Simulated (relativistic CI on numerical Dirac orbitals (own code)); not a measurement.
# Calculated levels, Md LXXXIV

Method of calculation: Dirac-Coulomb-Breit CI, KLI orbitals optimised for each configuration, a model potential for QED, unscaled Slater integrals (own radial code, finite nucleus).

Configuration list (outside the closed core [Ne]): 3s2 3p6, 3s2 3p5 3d, 3s 3p6 3d, 3s2 3p5 4s, 3s2 3p5 4p, 3s2 3p5 4d, 3s2 3p5 4f, 3s 3p6 4s, 3p6 3d2, 3p5 3d3, 3p5 3d2 4s, 3p5 3d2 4p, 3p5 3d2 4d, 3p5 3d2 4f, 3p6 3d 4s, 3p5 3d 4s2, 3p5 3d 4s 4p, 3p5 3d 4s 4d, 3p5 3d 4s 4f. Double excitations out of closed p, d and f shells are left out; levels of such configurations are missing from the list, as are those of other unlisted configurations, and high levels can miss mixing partners.

```
No.  Configuration  Term  J  E (10³ cm⁻¹)    %  Lifetime (s)
  1        3s2 3p6    1S  0           0.0  100              
  2     3s2 3p5 3d   3P°  0        2889.6  100              
  3     3s2 3p5 3d   3P°  1        3041.7   60      3.15e-11
  4     3s2 3p5 3d   3F°  3        3056.4   54      1.43e-01
  5     3s2 3p5 3d   3D°  2        3115.3   53      1.88e-04
  6     3s2 3p5 3d   3F°  4        5630.5  100      5.51e-09
  7     3s2 3p5 3d   1D°  2        5704.1   47      5.00e-09
  8     3s2 3p5 3d   3D°  3        5834.1   71      4.70e-09
  9     3s2 3p5 3d   1P°  1        6187.7   59      2.14e-13
 10     3s2 3p5 3d   3F°  2       16286.0   74      2.39e-11
 11     3s2 3p5 3d   3D°  1       16747.7   48      1.87e-14
 12     3s2 3p5 3d   3P°  2       18976.5   47      2.36e-11
 13     3s2 3p5 3d   3F°  3       19034.5   44      2.35e-11
 14      3s 3p6 3d    3D  1       19259.6  100      1.14e-14
 15      3s 3p6 3d    3D  2       19351.6   65      1.13e-14
 16      3s 3p6 3d    3D  3       21916.5  100      1.14e-14
 17      3s 3p6 3d    1D  2       22095.6   65      1.14e-14
 18     3s2 3p5 4s   3P°  2       38210.7  100      1.90e-12
 19     3s2 3p5 4s   1P°  1       38261.3   66      6.14e-15
 20        3p6 3d2    3F  2       38718.2   69              
 21        3p6 3d2    3P  0       39034.9   64              
 22     3s2 3p5 4p    3P  1       39342.3   50      1.09e-14
 23     3s2 3p5 4p    3D  2       39358.8   50      1.09e-14
 24        3p6 3d2    3F  3       41329.9  100              
 25        3p6 3d2    3P  2       41461.6   50              
 26        3p6 3d2    1G  4       41494.8   77              
 27        3p6 3d2    3P  1       41536.4  100              
 28    3p5 3d3(2D)   3D°  2       41659.1   28              
 29    3p5 3d3(2D)   3P°  1       41751.1   25              
 30    3p5 3d3(2D)   3F°  3       41775.1   26
```

Energies count from the lowest computed level; ° marks odd parity; lifetimes are radiative, by E1, M1, E2, M2, E3 decay to levels of this space only; some are left blank where a channel outside the calculation adds to the decay or the decay crosses a small, uncertain gap. Percentages are summed over parent terms; the parents shown are those of the largest component, closed shells are left out there.

The mean weight of the leading LS term, summed over parents, in these 30 levels is 66 %, and that of the leading jj configuration (from the same eigenvectors) 100 %, so jj coupling describes them better and the LS labels are nominal.

At this charge energies of transitions that change n are usually good to better than 1 %, and those within a shell (Δn = 0) to a few per cent.

LS names give the leading component of a level, which can be under half, so a name can repeat, a term be missing and a line seem to break the LS rules.

Time and hardware: the calculation behind this took 1.1 s (wall time) on one thread of Intel Xeon 6975P-C (Granite Rapids). The host was shared with other jobs, which can slow a run.
